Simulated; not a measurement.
Md IV, 98 electrons, occupied as [Rn] 5f12. Method: scalar-relativistic Kohn-Sham, PBEsol, spin-polarised, spherical densities, point nucleus; open shells are filled with parallel spins first (spin-orbit coupling, left out, can overturn this in heavy ions); computed with a radial shooting solver on a logarithmic mesh with Libxc functionals.

Radial electron density D(r) = 4 pi r^2 rho(r):

r (bohr)  D(r) (e/bohr)   spin D(r)
0.00213           82.11  -0.0000356
0.00248           93.68  -0.0000396
0.002864          105.0  -0.0000432
0.003308          116.2  -0.0000462
0.00382           126.9  -0.0000486
0.004447          136.8  -0.0000500
0.005136          144.3  -0.0000502
0.005931          149.3  -0.0000496
0.00685           151.2  -0.0000486
0.007975          149.8  -0.0000485
0.00921           145.6  -0.0000515
0.01064           139.7  -0.0000608
0.01228           133.9  -0.0000807
0.01419           130.5   -0.000116
0.01651           132.0   -0.000177
0.01907           140.1   -0.000262
0.02203           154.6   -0.000375
0.02544           173.1   -0.000511
0.02961           191.9   -0.000648
0.0342            203.0   -0.000689
0.0395            203.0   -0.000422
0.04562           192.0    0.000685
0.0531            174.6     0.00408
0.06133           163.0      0.0119
0.07083           164.5      0.0286
0.0818            178.9      0.0608
0.09523           196.2       0.121
0.11              199.0       0.210
0.127             181.2       0.332
0.1467            152.3       0.473
0.1708            131.2       0.605
0.1972            132.6       0.658
0.2278            145.8       0.594
0.263             149.1       0.404
0.3038            130.0       0.159
0.3536            94.58    -0.00448
0.4084            66.75      0.0927
0.4717            54.95       0.509
0.5447            53.81        1.16
0.6341            52.18        1.86
0.7323            45.30        2.28
0.8458            35.76        2.34
0.9768            27.24        2.07
1.137             20.52        1.58
1.313             15.44        1.08
1.517             10.86       0.645
1.752             6.838       0.337
2.039             3.589       0.143
2.355             1.639      0.0534
2.72             0.6214      0.0164
3.141            0.1921     0.00407
3.656           0.04330    0.000723
4.223          0.008059    0.000104
4.877          0.001125  0.00000958

D(r) has 5 maxima, at r = 0.00696, 0.0368, 0.105, 0.251, 0.558 bohr, and minima at 0.0148, 0.0649, 0.181, 0.519 bohr, inside which lie 1.81, 10.67, 30.17, 63.86 electrons.

Timing: the run behind this took 0.38 s of wall time on one thread (processor not recorded).
